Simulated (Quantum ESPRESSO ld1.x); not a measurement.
The numbers below are computed, except where a source is named.
All-electron atom: Rn in [Rn].

Code: ld1.x of Quantum ESPRESSO 7.5. Model: non-relativistic Kohn-Sham, revPBE, spin-unpolarised, spherical densities, point nucleus; relativity is left out, which matters for an element this heavy.

Energy parts (Ry):
part                       energy
total                  -43741.770
kinetic                 43732.151
electron-nucleus      -103955.951
Hartree                 17265.087
exchange-correlation     -783.057

Orbitals (lengths in bohr, moments of r in powers of bohr):
orbital  occ.  eigenvalue (Ry)      <r>       <r^4>      <r^2>
1s          2         -6413.75  0.01759   4.304e-07  0.0004134
2s          2         -1093.71  0.07383  0.00006820   0.006385
2p          6         -1055.28  0.06232  0.00004246   0.004698
3s          2         -266.858   0.1849    0.002248    0.03893
3p          6         -248.373   0.1757    0.001966    0.03566
3d         10         -213.881   0.1527    0.001277    0.02718
4s          2         -62.5568   0.4002     0.04626     0.1801
4p          6         -54.2695   0.4013     0.04856     0.1825
4d         10         -38.9081   0.4017     0.05331     0.1856
4f         14         -17.8764   0.3993     0.06507     0.1880
5s          2         -11.7848   0.8597      0.9649     0.8256
5p          6         -8.81619   0.9089       1.247     0.9275
5d         10         -3.81273    1.062       2.606      1.287
6s          2         -1.23275    2.110       37.75      5.008
6p          6         -0.57265    2.531       87.48      7.320

The highest occupied level is 6p at -7.791 eV. The density falls to 0.001 e/bohr^3 at r = 4.63 bohr. Virial ratio -V/T = 2.00022. For comparison, the ionisation energy in NIST's Atomic Spectra Database is 10.749 eV (measured). In exact Kohn-Sham theory the highest level is minus the ionisation energy, but local and semilocal functionals leave it too shallow, through self-interaction and a potential that decays too fast; potentials with the right tail come closer.

Cost: the run behind this took 0.73 s of wall time on one thread (processor not recorded).
